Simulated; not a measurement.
Steps of a relaxation of `BC1O[AsH][SiH2]1` with RKS PBE0-D4/def2-TZVP.

```sh
$ dft run in.yaml --threads 4 --pin off --events-out ev --progress --plain --max-ram 10444MiB
```

```yaml
crystal:
  periodic: [false, false, false]
  atoms:
    - {symbol: B, position_ang: [-1.335997, 0.633736, 0.021415]}
    - {symbol: C, position_ang: [-0.754006, -0.756570, 0.091904]}
    - {symbol: O, position_ang: [-0.183473, -1.352466, 1.245983]}
    - {symbol: As, position_ang: [1.658091, -1.059352, 1.192467]}
    - {symbol: Si, position_ang: [0.877890, 0.116571, -0.774512]}
    - {symbol: H, position_ang: [-1.867201, 0.954481, -1.030369]}
    - {symbol: H, position_ang: [-1.174589, 1.445513, 0.913779]}
    - {symbol: H, position_ang: [-1.058787, -1.519178, -0.661614]}
    - {symbol: H, position_ang: [1.654099, 0.307216, 1.943345]}
    - {symbol: H, position_ang: [1.179886, -0.435204, -2.138411]}
    - {symbol: H, position_ang: [1.069485, 1.608354, -0.783287]}
basis:
  gaussian: {orbitals: def2-TZVP}
hamiltonian: {xc: pbe0, dispersion: d4}
relax: {f_tol: 0.005, max_steps: 150}
```

Positions (Å) and forces (eV/Å) along the path, 10 of 10 steps:

```xyz
11
step=1 energy=-72562.4910 eV
B    -1.336    0.634    0.021   -0.056    0.019    0.052
C    -0.754   -0.757    0.092    0.017    0.044   -0.253
O    -0.183   -1.352    1.246    0.523    0.324   -0.340
As    1.658   -1.059    1.192   -0.750    0.356   -0.133
Si    0.878    0.117   -0.775    0.099   -0.129    0.060
H    -1.867    0.954   -1.030    0.225   -0.138    0.370
H    -1.175    1.446    0.914   -0.057   -0.307   -0.335
H    -1.059   -1.519   -0.662    0.187    0.384    0.420
H     1.654    0.307    1.943   -0.045   -0.330   -0.149
H     1.180   -0.435   -2.138   -0.069    0.119    0.294
H     1.069    1.608   -0.783   -0.072   -0.342    0.014
11
step=2 energy=-72562.5421 eV
B    -1.343    0.633    0.028    0.033    0.047   -0.013
C    -0.745   -0.740    0.091    0.099    0.047   -0.198
O    -0.171   -1.328    1.239    0.300    0.049   -0.063
As    1.652   -1.049    1.166   -0.361   -0.007    0.092
Si    0.884    0.107   -0.771   -0.090   -0.018   -0.007
H    -1.850    0.949   -1.020    0.034   -0.041    0.120
H    -1.183    1.437    0.908   -0.055   -0.093   -0.084
H    -1.042   -1.500   -0.649    0.028    0.108    0.126
H     1.627    0.288    1.928    0.051   -0.043   -0.035
H     1.179   -0.439   -2.123   -0.020    0.030    0.071
H     1.059    1.585   -0.777   -0.019   -0.078   -0.009
11
step=3 energy=-72562.5506 eV
B    -1.340    0.637    0.025   -0.106   -0.011    0.052
C    -0.733   -0.729    0.081    0.034    0.069   -0.097
O    -0.167   -1.320    1.230    0.093   -0.008    0.079
As    1.642   -1.051    1.173   -0.040   -0.081    0.006
Si    0.889    0.102   -0.770    0.003   -0.065    0.004
H    -1.859    0.947   -1.011    0.014    0.013   -0.025
H    -1.209    1.428    0.912    0.013    0.015    0.005
H    -1.039   -1.486   -0.649   -0.013   -0.012   -0.019
H     1.644    0.284    1.930    0.004    0.046    0.018
H     1.179   -0.445   -2.116    0.011   -0.003   -0.024
H     1.058    1.575   -0.784   -0.014    0.035    0.002
11
step=4 energy=-72562.5527 eV
B    -1.351    0.636    0.029   -0.017    0.041    0.012
C    -0.728   -0.724    0.078    0.021    0.023   -0.081
O    -0.164   -1.315    1.230   -0.010   -0.031    0.091
As    1.641   -1.057    1.176    0.035   -0.008   -0.015
Si    0.891    0.098   -0.770    0.025   -0.059    0.015
H    -1.857    0.951   -1.012   -0.021    0.006   -0.018
H    -1.218    1.429    0.914   -0.019    0.010    0.026
H    -1.036   -1.482   -0.650   -0.020   -0.024   -0.022
H     1.653    0.282    1.929    0.007    0.019    0.011
H     1.185   -0.448   -2.117    0.005    0.000   -0.024
H     1.051    1.573   -0.786   -0.006    0.023    0.005
11
step=5 energy=-72562.5546 eV
B    -1.362    0.638    0.031    0.003    0.048   -0.004
C    -0.721   -0.715    0.072    0.031   -0.004   -0.066
O    -0.163   -1.305    1.231   -0.057   -0.028    0.070
As    1.643   -1.063    1.179    0.065    0.024   -0.012
Si    0.901    0.088   -0.773    0.001   -0.028    0.027
H    -1.867    0.955   -1.011   -0.019    0.003   -0.006
H    -1.242    1.428    0.921   -0.019    0.001    0.019
H    -1.036   -1.476   -0.650   -0.017   -0.017   -0.011
H     1.667    0.279    1.931    0.005   -0.006   -0.013
H     1.195   -0.451   -2.123    0.006   -0.001   -0.007
H     1.050    1.565   -0.787    0.001    0.009    0.002
11
step=6 energy=-72562.5560 eV
B    -1.379    0.644    0.031    0.004    0.016   -0.004
C    -0.710   -0.701    0.061    0.000   -0.030    0.005
O    -0.163   -1.288    1.235   -0.055   -0.002    0.005
As    1.648   -1.076    1.182    0.027    0.072   -0.008
Si    0.915    0.074   -0.772    0.018   -0.007   -0.019
H    -1.886    0.963   -1.010    0.001    0.000    0.012
H    -1.287    1.425    0.934   -0.006   -0.019   -0.008
H    -1.038   -1.468   -0.650    0.001    0.012    0.009
H     1.694    0.277    1.915    0.006   -0.036    0.002
H     1.219   -0.459   -2.124   -0.007    0.009    0.005
H     1.054    1.554   -0.782    0.011   -0.015    0.002
11
step=7 energy=-72562.5560 eV
B    -1.380    0.642    0.029   -0.007    0.018    0.013
C    -0.708   -0.702    0.062   -0.053   -0.005    0.024
O    -0.168   -1.282    1.242    0.014    0.031   -0.061
As    1.645   -1.072    1.179    0.033   -0.006    0.023
Si    0.914    0.075   -0.777    0.011   -0.019    0.022
H    -1.882    0.968   -1.011   -0.003   -0.012   -0.004
H    -1.295    1.416    0.937    0.004    0.001   -0.005
H    -1.036   -1.471   -0.647    0.009   -0.002   -0.011
H     1.698    0.275    1.918    0.000   -0.005   -0.001
H     1.216   -0.458   -2.129   -0.003    0.003    0.002
H     1.062    1.553   -0.782   -0.005   -0.003   -0.002
11
step=8 energy=-72562.5564 eV
B    -1.383    0.644    0.030    0.003    0.005    0.000
C    -0.710   -0.700    0.060    0.011   -0.002    0.001
O    -0.165   -1.282    1.236   -0.001    0.005    0.002
As    1.649   -1.072    1.181    0.002   -0.007   -0.001
Si    0.916    0.072   -0.775   -0.012    0.008    0.007
H    -1.890    0.965   -1.010   -0.001   -0.001    0.001
H    -1.296    1.420    0.936   -0.001   -0.004   -0.003
H    -1.037   -1.468   -0.650   -0.001   -0.001    0.000
H     1.701    0.274    1.923   -0.004   -0.002   -0.005
H     1.218   -0.459   -2.128    0.003   -0.002    0.001
H     1.062    1.551   -0.783    0.002    0.001   -0.004
11
step=9 energy=-72562.5564 eV
B    -1.382    0.644    0.030   -0.005    0.000    0.003
C    -0.710   -0.700    0.061    0.000   -0.002    0.002
O    -0.165   -1.282    1.237   -0.006   -0.002    0.002
As    1.649   -1.073    1.180    0.000    0.005   -0.001
Si    0.915    0.074   -0.775    0.004   -0.001   -0.002
H    -1.889    0.964   -1.010    0.001    0.000   -0.001
H    -1.294    1.420    0.935    0.001    0.000   -0.001
H    -1.036   -1.469   -0.649    0.000    0.000   -0.002
H     1.699    0.273    1.921    0.004   -0.001    0.001
H     1.217   -0.459   -2.126    0.000    0.000   -0.001
H     1.062    1.552   -0.783    0.001    0.001    0.001
11
step=10 energy=-72562.5564 eV
B    -1.383    0.643    0.030    0.004    0.001   -0.001
C    -0.710   -0.700    0.061   -0.001    0.000    0.001
O    -0.165   -1.282    1.237    0.001    0.001   -0.001
As    1.648   -1.073    1.180   -0.001    0.000   -0.001
Si    0.915    0.074   -0.775   -0.001   -0.001    0.001
H    -1.890    0.964   -1.010   -0.001   -0.001    0.000
H    -1.295    1.420    0.935   -0.002    0.000    0.001
H    -1.036   -1.469   -0.649    0.000   -0.001   -0.001
H     1.701    0.273    1.921    0.001    0.000    0.002
H     1.218   -0.459   -2.126    0.000    0.000    0.000
H     1.062    1.552   -0.783    0.000    0.000    0.000
```

It took 29 s on 4 threads of an INTEL XEON PLATINUM 8581C on a shared host, with 0.69 GiB of host memory at the peak.

Hardware used for the timed run behind this: 4 threads of Intel Xeon Platinum 8581C. The machine was shared, and the program was a development build.
